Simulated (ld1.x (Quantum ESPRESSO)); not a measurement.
# Before and after: TM semilocal potential for At (Z = 85)

```json
{"Element": "astatine", "Generator": "ld1.x (Quantum ESPRESSO) 7.5", "Type": "norm-conserving Troullier–Martins (semilocal form)", "Functional": "BP86", "Relativity": "scalar-relativistic", "Frozen core": "[Xe] 4f14 5d10", "Valence charge": "7", "Reference configuration": "6s1 6p6", "Partial waves": "6p (bound): rc 2.00 bohr; 6s (bound): rc 1.50 bohr", "Local potential": "the s channel", "Core correction": "a·sin(br)/r model core inside 0.90 bohr"}
```

Change: wave 6p (bound): rc 2.00 bohr becomes 6p (bound): rc 3.02 bohr.

Cutoffs: the cutoffs (Ry, on a coarse ladder) from which the occupation-weighted sum of valence levels, in a spherical-Bessel basis at the reference potential, stays within 10 and 1 mRy of its value at 400 Ry; they do not see the model core or the augmentation charge, which bear on the density cutoff. Errors are all-electron minus pseudo energies relative to the spin-unpolarised reference configuration.

Predict the effect on cutoff, ghosts and configuration errors.

The potential gets softer (45 Ry and 100 Ry → 35 Ry and 100 Ry); of the 7 tests that both files solve, the error grows in 2 and shrinks in 5 by more than 15 % and 0.3 meV (median size 24.9 → 6.3 meV); neither file shows a bound ghost. A larger radius leaves more room for a smooth pseudo-wave, so fewer plane waves are needed. A semilocal file is local in each channel, so a ghost entry of none says nothing of the separable form that plane-wave codes build from it.

| quantity | base | changed |
| --- | --- | --- |
| cutoff, loose | 45 Ry | 35 Ry |
| cutoff, tight | 100 Ry | 100 Ry |
| loose cutoff by channel (10 mRy a level) | p 12 Ry, s 35 Ry | p 6 Ry, s 35 Ry |
| bound ghosts | none | none |
| error for 6s2 6p5, meV [ΔE -12.89 eV] | -24 | +0.7 |
| error for 6s2 6p4, meV [ΔE -2.27 eV] | -25 | -6.3 |
| error for 6s2 6p3, meV [ΔE 16.58 eV] | -35 | -25 |
| error for 6s2 6p5.3, meV [ΔE -14.60 eV] | -23 | +3.5 |
| error for 6s2 6p2, meV [ΔE 44.38 eV] | -79 | -103 |
| error for 6s2 6p1, meV [ΔE 81.69 eV] | -195 | -334 |
| error for 6s1 6p5, meV [ΔE 11.28 eV] | -7.2 | -2.7 |

Of two timed runs behind this, the shorter needed 1.9 s of wall time and the longer 2.7 s, on one thread (processor not recorded).
